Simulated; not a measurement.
The gradient vanishes at this geometry of C5H11Si.

```xyz
17

C     -0.4985    -0.5403     2.0106
Si    -0.2543    -0.2148     0.1993
C     -0.9257    -1.6733    -0.7916
C     -1.1176     1.3899    -0.2893
C      1.5957    -0.0588    -0.1275
C      2.2150     1.0453    -0.5700
H     -0.6534    -1.5400     2.4272
H     -0.4386     0.2519     2.7630
H     -0.4097    -2.6063    -0.5194
H     -0.7846    -1.5146    -1.8709
H     -2.0005    -1.8161    -0.6047
H     -2.2022     1.3054    -0.1285
H     -0.7565     2.2399     0.3082
H     -0.9506     1.6239    -1.3515
H      2.2168    -0.9425     0.0717
H      3.2955     1.0822    -0.7412
H      1.6689     1.9684    -0.7855
```
Charge 0, spin multiplicity 2.

Task: Is this stationary point a minimum or a saddle point for PBE/def2-TZVP, unrestricted? Give the evidence from the Hessian.

Result: Minimum. Vibrational wavenumbers (cm⁻¹): 71, 80, 147, 157, 162, 172 (the lowest ones). At this point <S²> = 0.75.
